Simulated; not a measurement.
CCl$_{2}$NSi, SMILES `N#C[Si](Cl)Cl` radical, relaxed with UKS PBE0-D4/def2-TZVP from a PBE-D4/def2-SVP geometry. The force threshold is 0.005 eV/Å; the program also tests the step.

Total charge 0; spin multiplicity 2.

Start:

```xyz
5

N     1.099   -1.846   -0.941
C     0.442   -0.954   -0.547
Si   -0.715    0.395   -0.020
Cl   -0.996    0.207    2.019
Cl    0.170    2.198   -0.511
```

| step | energy (eV) | largest force (eV/Å) | largest move (Å) |
| --- | --- | --- | --- |
| 1 | -35438.4567 | 1.898 | 0.000 |
| 2 | -35438.5147 | 0.155 | 0.035 |
| 3 | -35438.5154 | 0.062 | 0.012 |
| 4 | -35438.5156 | 0.020 | 0.004 |
| 5 | -35438.5156 | 0.018 | 0.001 |
| 6 | -35438.5157 | 0.011 | 0.004 |
| 7 | -35438.5157 | 0.004 | 0.002 |

End:

```xyz
5

N     1.077   -1.828   -0.940
C     0.450   -0.947   -0.536
Si   -0.694    0.392   -0.012
Cl   -0.990    0.214    1.988
Cl    0.157    2.169   -0.500
```

It took 24 s on 4 threads of a server CPU on a shared host, with 0.56 GiB of host memory at the peak.
